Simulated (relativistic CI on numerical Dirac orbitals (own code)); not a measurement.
# What each ingredient does to the levels of Ac⁸²⁺

Base calculation: Dirac-Coulomb-Breit CI, KLI orbitals optimised for each configuration, QED by a radiative potential, unscaled Slater integrals.

Configuration list (outside the closed core 1s2): 2s2.2p3, 2s.2p4, 2p5, 2s2.2p2.3s, 2p4.3s, 2s2.2p2.3p, 2p4.3p, 2s2.2p2.3d, 2p4.3d, 2s.2p3.3s, 2s.2p3.3p, 2s.2p3.3d, 2s2.2p2.4s, 2s2.2p2.4p, 2s2.2p2.4d, 2s2.2p2.4f. Levels of other configurations are missing.

Variants: (1) configuration mixing switched off; (2) Breit term removed. Shifts of the energy above 2s2.2p3 2P°_3/2, in eV, for the lowest level and the first level of each name with at least 55 % of one term (blank where a level changes its place among those of its configuration and J or its character, or is not in the variant):

| Level | Base | Δ(1) | Δ(2) |
| --- | --- | --- | --- |
| 2s2.2p3 2P°_3/2 | 0.0 | 0.0 | 0.0 |
| 2s2.2p3 4S°_3/2 | 3350.6 | -1.6 | +38.0 |
| 2s2.2p3 2D°_5/2 | 3372.5 | -1.6 | +56.1 |
| 2s2.2p3 2P°_1/2 | 3446.0 | +0.1 | +32.6 |
| 2s.2p4 4P_5/2 | 3824.4 | -1.5 | +14.4 |
| 2s.2p4 2S_1/2 | 3964.6 | -1.3 | -5.2 |
| 2s.2p4 4P_3/2 | 7214.8 | -2.0 | +40.7 |
| 2s.2p4 2D_5/2 | 7258.7 | -1.7 | +60.5 |
| 2s.2p4 2P_1/2 | 7352.8 | -1.4 | +40.0 |
| 2s.2p4 2D_3/2 | 7357.5 | -1.4 | +50.0 |
| 2p5 2P°_3/2 | 7881.1 | -8.1 | +8.8 |
| 2p5 2P°_1/2 | 11273.6 | -3.1 | +46.6 |
| 2s2.2p2.3s 4P_3/2 | 16044.7 | 0.0 | +60.4 |
| 2s2.2p2.3s 2P_1/2 | 16057.9 | -0.6 | +60.7 |

At this charge energies of transitions that change n are usually good to better than 1 %, and those within a shell (Δn = 0) to a few per cent.

Ionisation energy from the two ground configurations alone: base 24750 eV; Breit term removed 24778.8 eV. The NIST ASD value (theoretical) is 24760 eV.

LS names give the leading component of a level, which can be under half, so a name can repeat, a term be missing and a line seem to break the LS rules.

Timing: 3 timed runs behind this took 0.51 to 1 s of wall time each, on one thread (processor not recorded).
